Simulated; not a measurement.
Basis sets compared for Al(NCMe)H3 (C₂H₆AlN). Charge 0, multiplicity 1. Geometry r2SCAN-D4/def2-SVP. The program on 4 threads of Arm Neoverse N1 on a shared host; times are rough, and most runs start from earlier orbitals.

```xyz
10

Al    0.676    1.001    2.076
N     0.103    0.153    0.334
C    -0.221   -0.327   -0.668
C    -0.624   -0.924   -1.920
H    -1.397   -1.686   -1.738
H     0.243   -1.399   -2.403
H    -1.031   -0.151   -2.588
H     1.731    2.067    1.510
H     1.262   -0.293    2.820
H    -0.742    1.560    2.576
```

Binding counts from free atoms (Al doublet, N quartet, C triplet, H doublet) in the same basis, without a counterpoise term.

```
           level  functions  energy (Eh)  HOMO (eV)  LUMO (eV)  binding per atom (eV)  wall time
 PBE-D4/def2-SVP         90    -376.4914      -5.89      -1.90                   3.78      0.9 s
PBE0-D4/def2-SVP         90    -376.5281      -7.10      -0.89                   3.71     0.95 s
```

**Question.** Estimate the rows for PBE-D4/def2-TZVP, PBE0-D4/def2-TZVP.

**Answer.** 
```tsv
level	functions	energy (Eh)	HOMO (eV)	LUMO (eV)	binding per atom (eV)	wall time
PBE-D4/def2-TZVP	166	-376.7268	-5.94	-1.98	3.75	1.7 s
PBE0-D4/def2-TZVP	166	-376.7601	-7.14	-0.95	3.67	2.1 s
```
